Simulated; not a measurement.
Born–Oppenheimer molecular dynamics of CH7BFNOSi (13 atoms, charge 0, multiplicity 1). It goes on from the last frame of an earlier run, with new velocities.

Method: RKS PBE-D4/STO-3G.

| Quantity | Value |
| --- | --- |
| ensemble | NVT, Nosé–Hoover chain |
| time step | 0.5 fs |
| steps asked | 266 |
| set temperature | 500 K |
| thermostat | time constant 20 fs, chain length 1 |
| seed | 995355 |

Frames 5 fs apart, positions in Å.

Velocities at 40 fs (Å/ps):

```
C 4.05 1.50 -3.53
B 1.33 -12.26 0.29
O -1.74 3.49 5.14
Si 6.13 -1.12 -6.70
N -2.08 1.66 8.01
F -8.45 1.27 -2.32
H 13.99 32.22 -0.15
H -22.70 -0.68 17.35
H -55.56 -11.86 23.39
H 3.96 11.94 3.10
H -9.45 -11.18 11.98
H 21.68 34.57 15.91
H 30.43 -12.59 4.83
```

```xyz
13
Properties=species:S:1:pos:R:3 time_fs=40 energy_less_start_eV=0.229 T=619
C 0.450 -2.877 0.474
B 0.521 -1.317 0.770
O -0.444 -0.539 0.162
Si -0.484 1.249 0.489
N 1.135 2.238 0.187
F -1.484 1.627 -0.799
H 1.417 -3.410 0.499
H -0.136 -3.316 1.277
H 0.009 -3.008 -0.498
H 1.407 -0.941 1.462
H -1.219 1.474 1.743
H 1.484 2.375 1.218
H 1.904 1.595 -0.261
13
Properties=species:S:1:pos:R:3 time_fs=45 energy_less_start_eV=0.403 T=575
C 0.460 -2.870 0.466
B 0.523 -1.363 0.765
O -0.443 -0.521 0.197
Si -0.452 1.242 0.448
N 1.123 2.238 0.236
F -1.522 1.633 -0.804
H 1.496 -3.270 0.474
H -0.193 -3.322 1.294
H -0.257 -3.124 -0.406
H 1.379 -0.866 1.459
H -1.192 1.437 1.755
H 1.561 2.500 1.159
H 1.883 1.608 -0.126
13
Properties=species:S:1:pos:R:3 time_fs=50 energy_less_start_eV=0.245 T=751
C 0.434 -2.877 0.462
B 0.505 -1.347 0.749
O -0.422 -0.508 0.242
Si -0.421 1.236 0.399
N 1.089 2.227 0.286
F -1.546 1.638 -0.796
H 1.455 -3.268 0.368
H -0.013 -3.347 1.338
H -0.209 -3.219 -0.307
H 1.321 -0.862 1.428
H -1.030 1.452 1.663
H 1.537 2.617 1.192
H 1.855 1.524 -0.063
13
Properties=species:S:1:pos:R:3 time_fs=55 energy_less_start_eV=0.534 T=589
C 0.410 -2.892 0.476
B 0.484 -1.304 0.730
O -0.403 -0.492 0.277
Si -0.397 1.235 0.346
N 1.059 2.200 0.325
F -1.554 1.640 -0.777
H 1.409 -3.344 0.212
H 0.212 -3.419 1.491
H -0.186 -3.295 -0.434
H 1.392 -0.922 1.450
H -0.937 1.543 1.712
H 1.331 2.607 1.237
H 1.798 1.574 -0.007
13
Properties=species:S:1:pos:R:3 time_fs=60 energy_less_start_eV=0.474 T=644
C 0.401 -2.925 0.484
B 0.515 -1.307 0.742
O -0.410 -0.454 0.284
Si -0.390 1.242 0.308
N 1.027 2.165 0.342
F -1.550 1.639 -0.754
H 1.387 -3.263 0.121
H 0.328 -3.439 1.418
H -0.264 -3.256 -0.270
H 1.431 -1.006 1.400
H -0.884 1.607 1.650
H 1.116 2.519 1.357
H 1.982 1.698 0.034
13
Properties=species:S:1:pos:R:3 time_fs=65 energy_less_start_eV=0.880 T=356
C 0.417 -2.929 0.486
B 0.544 -1.344 0.756
O -0.417 -0.431 0.279
Si -0.401 1.252 0.290
N 1.032 2.138 0.353
F -1.544 1.638 -0.743
H 1.414 -3.139 0.013
H 0.298 -3.544 1.458
H -0.547 -3.250 -0.106
H 1.537 -0.987 1.363
H -0.923 1.646 1.561
H 1.033 2.392 1.341
H 1.982 1.941 0.130
13
Properties=species:S:1:pos:R:3 time_fs=70 energy_less_start_eV=0.710 T=480
C 0.409 -2.924 0.497
B 0.544 -1.354 0.762
O -0.399 -0.456 0.277
Si -0.415 1.260 0.287
N 1.047 2.127 0.371
F -1.547 1.642 -0.754
H 1.289 -3.185 -0.118
H 0.408 -3.523 1.384
H -0.508 -3.154 0.050
H 1.547 -0.944 1.260
H -1.047 1.689 1.603
H 1.087 2.401 1.418
H 2.102 2.077 0.038
13
Properties=species:S:1:pos:R:3 time_fs=75 energy_less_start_eV=0.483 T=638
C 0.406 -2.896 0.514
B 0.532 -1.331 0.754
O -0.370 -0.511 0.275
Si -0.430 1.265 0.310
N 1.084 2.133 0.406
F -1.561 1.649 -0.790
H 1.095 -3.329 -0.276
H 0.618 -3.533 1.455
H -0.614 -3.129 -0.015
H 1.542 -0.899 1.184
H -1.069 1.648 1.534
H 1.243 2.458 1.345
H 1.920 2.083 -0.125
13
Properties=species:S:1:pos:R:3 time_fs=80 energy_less_start_eV=0.402 T=665
C 0.385 -2.889 0.515
B 0.565 -1.320 0.744
O -0.367 -0.544 0.258
Si -0.439 1.267 0.342
N 1.094 2.132 0.437
F -1.571 1.656 -0.838
H 0.979 -3.309 -0.309
H 0.696 -3.442 1.372
H -0.594 -3.128 0.197
H 1.581 -0.864 1.214
H -1.094 1.591 1.614
H 1.493 2.573 1.351
H 1.821 2.024 -0.382
13
Properties=species:S:1:pos:R:3 time_fs=85 energy_less_start_eV=0.576 T=482
C 0.372 -2.877 0.508
B 0.639 -1.323 0.734
O -0.391 -0.541 0.228
Si -0.447 1.267 0.381
N 1.095 2.122 0.448
F -1.564 1.658 -0.880
H 0.991 -3.204 -0.377
H 0.734 -3.460 1.425
H -0.765 -3.179 0.485
H 1.575 -0.887 1.276
H -1.105 1.512 1.710
H 1.646 2.552 1.161
H 1.626 2.023 -0.398
13
Properties=species:S:1:pos:R:3 time_fs=90 energy_less_start_eV=0.586 T=432
C 0.357 -2.877 0.529
B 0.668 -1.310 0.709
O -0.400 -0.525 0.203
Si -0.461 1.268 0.422
N 1.067 2.095 0.432
F -1.534 1.655 -0.902
H 0.869 -3.179 -0.402
H 0.817 -3.426 1.334
H -0.661 -3.119 0.581
H 1.633 -0.898 1.340
H -1.077 1.427 1.687
H 1.737 2.535 1.158
H 1.603 2.053 -0.503
13
Properties=species:S:1:pos:R:3 time_fs=95 energy_less_start_eV=0.186 T=653
C 0.376 -2.860 0.558
B 0.642 -1.275 0.678
O -0.378 -0.509 0.191
Si -0.479 1.264 0.449
N 1.043 2.067 0.392
F -1.481 1.647 -0.898
H 0.648 -3.260 -0.468
H 0.982 -3.465 1.302
H -0.770 -3.087 0.543
H 1.585 -0.916 1.263
H -1.131 1.415 1.794
H 1.589 2.403 1.175
H 1.553 2.110 -0.498
```

Of the whole run (133 fs, mean temperature of the second half 485 K): The conserved energy stayed within 0.48 meV per atom of its start (net change 0.11 meV per atom), so the integration is sound. A run of 0.13 ps of so small a system gives no equilibrium averages. Limits of this set-up: minimal basis.

Run time: 6.9 min on 1 thread of Intel(R) Xeon(R) 6975P-C (Granite Rapids) (shared host), peak memory 0.11 GiB.
